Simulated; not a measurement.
A geometry optimisation was started from the structure below. C2H6GaN (intended: SMILES [H]/N=[CH]\[GaH][CH3]), flat 2D drawing with 0.05 A of noise.

```xyz
10

H      3.0872     0.5258    -0.0207
N      2.7464    -0.5436     0.0258
C      1.1694    -0.9425     0.0863
Ga    -0.1206     0.5171    -0.0445
C     -1.7360     0.1315    -0.0182
H      0.7388    -1.8460    -0.0581
H      0.4993     2.0602     0.0175
H     -1.9736     1.2222     0.0319
H     -1.5241    -1.0307    -0.0743
H     -2.8869    -0.0941     0.0543
```
Charge 0, spin multiplicity 1.

Describe the outcome of relaxing it with B3LYP (VWN5)/def2-TZVP, restricted.

After 36 energy evaluations the energy has fallen by 735.1 kJ/mol and the intended bonds are there. The end point (Cs): minimum.

Final geometry:
```xyz
10

H      2.8663     0.4160     0.2672
N      2.7092    -0.5809     0.0873
C      1.4690    -0.8444    -0.0414
Ga     0.0056     0.5303     0.0913
C     -1.9252     0.1410    -0.1100
H      1.2390    -1.8997    -0.2359
H      0.5568     1.9850     0.3785
H     -2.3421     0.7391    -0.9243
H     -2.1208    -0.9117    -0.3140
H     -2.4579     0.4254     0.8011
```

The multiplicity was held at 1; other spin states were not compared, and one may lie lower. Bonds are judged by distance (1.2 times the sum of covalent radii, 1.32 for bridging hydrogen, 1.5 where pieces are held stiffly; atoms across a flat four-ring of two O, N, S or halogen bridges, and doubly bridged s-block atoms, are not joined).
